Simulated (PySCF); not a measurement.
In(H)2(Cl)(NH3) (ClH₅InN), SMILES N.[Cl][InH2] (of its parts, which are bonded in the computed structure), neutral, multiplicity 1.

Geometry optimised at B3LYP-D3(BJ)/def2-SVP. The def2 effective core potentials stand for the cores of In; spin–orbit coupling is left out.

All values below come from B3LYP-D3(BJ)/def2-SVP run with PySCF.

Frequencies are harmonic and unscaled.

Computed normal modes with their intensities:
| mode | ν (cm⁻¹) | IR (km/mol) | moving atoms (share of kinetic energy) |
|---|---|---|---|
| 1 | 116 | 10.8 | N 40 %, Cl 28 %, H 20 %, In 12 % |
| 2 | 136 | 0.0 | H 98 % |
| 3 | 286 | 26.3 | N 56 %, Cl 16 %, In 15 %, H 14 % |
| 4 | 300 | 1.3 | H 99 % |
| 5 | 326 | 38.2 | Cl 62 %, In 19 %, N 15 % |
| 6 | 408 | 24.0 | H 96 % |
| 7 | 536 | 10.6 | H 91 % |
| 8 | 569 | 58.3 | H 86 %, N 12 % |
| 9 | 586 | 146.6 | H 97 % |
| 10 | 618 | 230.5 | H 92 % |
| 11 | 1146 | 166.2 | H 84 %, N 16 % |
| 12 | 1612 | 19.8 | H 95 % |
| 13 | 1635 | 13.9 | H 95 % |
| 14 | 1783 | 81.3 | H 100 % |
| 15 | 1788 | 300.2 | H 99 % |
| 16 | 3437 | 15.0 | H 98 % |
| 17 | 3559 | 50.5 | H 92 % |
| 18 | 3593 | 34.2 | H 92 %, N 8 % |
